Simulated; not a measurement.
Calculated with an electronic-structure code (gas phase, PBE0-D4/def2-TZVP geometries, no zero-point term in ΔE). CCSD(T)/CBS is the MP2 limit (def2-TZVPP, def2-QZVPP) plus CCSD(T) − MP2 in def2-TZVPP, frozen cores. DFT in def2-TZVPP. For Ge outer-core shells are correlated without core-valence functions, which leaves a few kJ/mol of doubt a bond. Scalar relativity is left out up to krypton. One conformer a species, not always the lowest.

Consider the cleavage of the Si–Ge bond: `[F][GeH2][SiH2][SiH3]` + `BNC` → `BN(C)[SiH2][SiH3]` + `[F][GeH3]`.

| species | r2SCAN-D4 energy (Eh) |
| --- | --- |
| `[F][GeH2][SiH2][SiH3]` | -2760.02878 |
| `BNC` | -121.30957 |
| `BN(C)[SiH2][SiH3]` | -702.67556 |
| `[F][GeH3]` | -2178.66481 |

(1) Work out ΔE.

Largest T1 diagnostic among the species: 0.013.

Answers

(1) ΔE = (-702.67556) + (-2178.66481) − (-2760.02878) − (-121.30957) = -0.00202 Eh = -5.3 kJ/mol. CCSD(T)/CBS gives -13.5 kJ/mol.

The D4 term adds −7.3 kJ/mol with B3LYP and −3.9 kJ/mol with PBE0; it sums over pairs of atoms, weighted by their polarisabilities, and B3LYP, whose exchange is more repulsive, gets the larger term. From PBE to PBE0 (25 % exact exchange), in def2-TZVPP and without D4, ΔE moves by −5.9 kJ/mol.

B3LYP here is the variant with VWN-RPA as its local correlation; programs differ in this.

Wall-clock times of runs on species here (5 to 15 atoms): PBE0-D4/def2-TZVPP single point (4 runs), 0.85 to 4.6 s each; PBE0-D4/def2-TZVP vibrational analysis (3 runs), 28 s to 4.5 min each. They ran on 2 to 4 threads of various AMD EPYC and Arm Neoverse processors (where recorded). Some hosts were shared with other jobs. The program was a development build.
